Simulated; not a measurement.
Results of a calculation; reference values are marked as such.
Orbital eigenvalues (eV) of the curium ion Cm+, [Rn] 5f7 7s2, at several levels of relativity; Dirac values are averaged over j with weights 2j + 1. Spin-unpolarised spherical Kohn-Sham, PBE, point nucleus unless stated (finite: rms radius 5.8153 fm), a radial shooting solver on a logarithmic mesh with Libxc functionals. A level marked "c x" has the speed of light scaled by that factor and shares open shells by 2j + 1; other Dirac levels either fill j = l - 1/2 first or share by 2j + 1.

| shell | non-rel. | scalar-rel., finite nucleus | Dirac, 2j+1 shares | Dirac, c x 100 | change of magnitude, last against first (%) |
|---|---|---|---|---|---|
| 4p | -1137.0 | -1248.3 | -1270.9 | -1137.0 | 0.00 |
| 4d | -879.07 | -870.12 | -866.33 | -879.07 | 0.00 |
| 4f | -520.06 | -478.17 | -475.39 | -520.05 | 0.00 |
| 5s | -286.80 | -381.22 | -380.10 | -286.80 | 0.00 |
| 5p | -231.84 | -255.31 | -261.12 | -231.84 | 0.00 |
| 5d | -134.96 | -128.87 | -128.14 | -134.96 | 0.00 |
| 6s | -47.768 | -63.739 | -63.535 | -47.769 | 0.00 |
| 6p | -32.330 | -33.687 | -34.787 | -32.330 | 0.00 |
| 5f | -23.176 | -14.601 | -14.359 | -23.176 | 0.00 |
| 6d (empty) | -10.790 | -8.6961 | -8.6858 | -10.789 | 0.00 |
| 7s | -9.1511 | -10.498 | -10.508 | -9.1511 | 0.00 |
| 7p (empty) | -6.2359 | -5.8644 | -5.9796 | -6.2359 | 0.00 |

Cost: 4 timed runs behind this took 0.14 to 0.25 s of wall time each, on one thread (processor not recorded).
